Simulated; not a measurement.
Reactions of C₃H₆SSe, SMILES `C[Se]CC=S`.

Program: an electronic-structure code. Geometries: PBE0-D4/def2-TZVP. ΔE: electronic, gas phase. CBS: MP2 limit from def2 TZ/QZ plus the TZ coupled-cluster correction, frozen cores. This one scheme is used for every species. Elements past krypton have def2 core potentials. For In, Se outer-core shells are correlated without core-valence functions, which leaves a few kJ/mol of doubt a bond. Scalar relativity is left out up to krypton. Each species was taken in one conformer, which may not be the lowest.

Problem. Order these by ΔE at CCSD(T)/CBS, lowest first. (Estimate.)
A. `C[Se]CC=S` + `[Cl][InH2]` → `C[Se][InH][Cl]` + `CC=S`
B. `C[Se]CC=S` + `C[SiH](O)Cl` → `C[SiH](Cl)OC=S` + `C[Se]C`
C. `C[Se]CC=S` + `F[SiH2]Cl` → `C[Se][SiH](F)Cl` + `CC=S`
D. `C[Se]CC=S` + H₂O → `OCC=S` + `C[SeH]`
E. `C[Se]CC=S` + H₂O → `C[Se]CO` + `C=S`
F. `C[Se]CC=S` + `CC` → `CCC=S` + `C[Se]C`

Solution. A (-34.7 kcal/mol), C (-22.0 kcal/mol), F (+3.0 kcal/mol), B (+7.2 kcal/mol), D (+13.9 kcal/mol), E (+19.7 kcal/mol).

Largest T1 diagnostic: 0.016, for `C=S`.

Wall-clock times of runs on species here: PBE0-D4/def2-TZVP vibrational analysis (13 runs), 0.8 s to 5.1 min each. They ran on 2 to 4 threads of various AMD EPYC and Arm Neoverse processors (where recorded). Some shared hosts; development build.
